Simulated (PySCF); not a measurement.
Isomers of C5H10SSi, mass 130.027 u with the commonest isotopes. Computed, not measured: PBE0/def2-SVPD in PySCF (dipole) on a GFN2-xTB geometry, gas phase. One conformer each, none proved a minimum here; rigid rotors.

Task: Order these by radius of gyration √(Σ m r²/M), smallest first.
A. `[CH2:1]=[CH:2][CH2:3][C@@H:4]1[CH2:5][SiH2:6][S:7]1` with C1–C2–C3–C4 120°, C2–C3–C4–C5 -68°
B. `C1C[C@@H]2C[C@H]1[SiH2]S2`
C. `[CH3:1][CH:2]([CH3:3])[C:4]1=[CH:5][SiH2:6][S:7]1` with C1–C2–C4–C5 7°
D. `[SH:1][C@:2]12[CH2:3][SiH2:4][C@H:5]([CH2:6]1)[CH2:7]2` with H–S1–C2–C3 -63°
E. `[CH2:1]=[CH:2][Si@@H:3]1[CH2:4][CH2:5][S:6][CH2:7]1` with C1–C2–Si3–C4 -117°, C2–Si3–C4–C5 -138°, Si3–C4–C5–S6 45°, C4–C5–S6–C7 -49°, C5–S6–C7–Si3 31°

Result: B (1.706 Å), D (1.900 Å), C (2.038 Å), E (2.095 Å), A (2.138 Å).

Task: Order these by rotational constant B, smallest first.
A. `[CH2:1]=[CH:2][Si@@H:3]1[CH2:4][CH2:5][S:6][CH2:7]1` with C1–C2–Si3–C4 -117°, C2–Si3–C4–C5 -138°, Si3–C4–C5–S6 45°, C4–C5–S6–C7 -49°, C5–S6–C7–Si3 31°
B. `[CH2:1]=[CH:2][CH2:3][C@@H:4]1[CH2:5][SiH2:6][S:7]1` with C1–C2–C3–C4 120°, C2–C3–C4–C5 -68°
C. `[CH3:1][CH:2]([CH3:3])[C:4]1=[CH:5][SiH2:6][S:7]1` with C1–C2–C4–C5 7°
D. `[SH:1][C@:2]12[CH2:3][SiH2:4][C@H:5]([CH2:6]1)[CH2:7]2` with H–S1–C2–C3 -63°
E. `C1C[C@@H]2C[C@H]1[SiH2]S2`

Result: B (1046 MHz), A (1069 MHz), C (1215 MHz), D (1323 MHz), E (2068 MHz).

Task: Order these by rotational constant C, largest first.
A. `[CH2:1]=[CH:2][CH2:3][C@@H:4]1[CH2:5][SiH2:6][S:7]1` with C1–C2–C3–C4 120°, C2–C3–C4–C5 -68°
B. `[CH2:1]=[CH:2][Si@@H:3]1[CH2:4][CH2:5][S:6][CH2:7]1` with C1–C2–Si3–C4 -117°, C2–Si3–C4–C5 -138°, Si3–C4–C5–S6 45°, C4–C5–S6–C7 -49°, C5–S6–C7–Si3 31°
C. `[SH:1][C@:2]12[CH2:3][SiH2:4][C@H:5]([CH2:6]1)[CH2:7]2` with H–S1–C2–C3 -63°
D. `[CH3:1][CH:2]([CH3:3])[C:4]1=[CH:5][SiH2:6][S:7]1` with C1–C2–C4–C5 7°
E. `C1C[C@@H]2C[C@H]1[SiH2]S2`

Result: E (1590 MHz), C (1187 MHz), D (980.3 MHz), B (944.0 MHz), A (892.5 MHz).

```tsv
SMILES	point group	Ia (u·Å²)	Ib (u·Å²)	Ic (u·Å²)	κ	μa (D)	μb (D)	μc (D)
S[C@]12C[SiH2][C@H](C1)C2	–	131.27	382.13	425.59	-0.90	1.51	0.10	0.61
C=C[Si@@H]1CCSC1	C1	133.11	472.59	535.38	-0.91	1.61	0.92	0.54
CC(C)C1=C[SiH2]S1	C1	148.62	416.10	515.52	-0.81	0.51	1.58	0.35
C1C[C@@H]2C[C@H]1[SiH2]S2	C1	194.87	244.34	317.82	-0.05	2.12	0.88	0.50
C=CC[C@@H]1C[SiH2]S1	C1	139.48	483.09	566.27	-0.89	1.06	1.63	0.53
```

Cost: 5 timed runs behind this (TDDFT PBE0/def2-SVPD; inputs of 17 atoms) needed 81 to 96 s of wall time each (median 84 s), on one thread of Arm Neoverse N1. The hosts were shared with other jobs, which can slow a run.
